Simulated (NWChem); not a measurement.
```json
[
 {"": "A", "SMILES": "[SiH3][GeH3]", "formula": "GeSiH6", "geometry optimised at": "B3LYP/6-31G* (spherical d)"},
 {"": "B", "SMILES": "CCI", "formula": "C2H5I", "geometry optimised at": "PBE-D3(BJ)/def2-SVP"},
 {"": "C", "SMILES": "[Si]=S", "formula": "SiS, singlet", "geometry optimised at": "PBE0-D3(BJ)/def2-TZVP"},
 {"": "D", "SMILES": "N#Cc1cscn1", "formula": "C4H2N2S", "geometry optimised at": "PBE-D3(BJ)/def2-SVP"}
]
```

Q: Rank by lowest singlet excitation energy, lowest first, as NWChem gives it at B3LYP/def2-SVP, TDA; def2 core potentials past Kr.

A: C (4.16 eV), B (4.82 eV), D (5.18 eV), A (7.69 eV)
